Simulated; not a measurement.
Reactions of C$_{7}$H$_{14}$ (`C=C(C)CC(C)C`).

Computed with an electronic-structure code on PBE0-D4/def2-TZVP structures; ΔE is electronic, products minus reactants. CBS: MP2 limit from def2 TZ/QZ plus the TZ coupled-cluster correction, frozen cores. This one scheme is used for every species. Triplets are unrestricted, without spin–orbit coupling. Elements past krypton have def2 core potentials. For Br, Te outer-core shells are correlated without core-valence functions, which leaves a few kJ/mol of doubt a bond. Scalar relativity is left out up to krypton. One conformer a species, not always the lowest.

Task: Order these by ΔE at CCSD(T)/CBS, lowest first. (Best estimate.)
A. `C=C(C)CC(C)C` + `OB(O)[TeH]` → `C[Te]B(O)O` + `C=CCC(C)C`
B. `C=C(C)CC(C)C` → `C=CCC(C)C` + `[CH2]` (triplet)
C. `C=C(C)CC(C)C` → `C=C(C)C(C)C` + `[CH2]` (triplet)
D. `C=C(C)CC(C)C` + `CBN` → `CBNC` + `C=C(C)CCC`
E. `C=C(C)CC(C)C` + H₂ → `C=C(C)CCC` + CH₄
F. `C=C(C)CC(C)C` + HBr → `C=C(C)CBr` + propane
G. `C=C(C)CC(C)C` + H₂ → `C=CCC(C)C` + CH₄
H. `C=C(C)CC(C)C` + H–F → `C=C(C)CF` + propane

Result: E (-65.2 kJ/mol), G (-56.4 kJ/mol), A (-4.4 kJ/mol), F (+10.7 kJ/mol), D (+34.1 kJ/mol), H (+52.0 kJ/mol), C (+435.1 kJ/mol), B (+446.7 kJ/mol).

Largest T1 diagnostic: 0.012, for `OB(O)[TeH]`.

Wall times of runs on species here: PBE0-D4/def2-TZVP vibrational analysis (12 runs), 0.15 s to 3.1 min each. They ran on 2 to 4 threads of various AMD EPYC and Arm Neoverse processors (where recorded). Some shared hosts; development build.
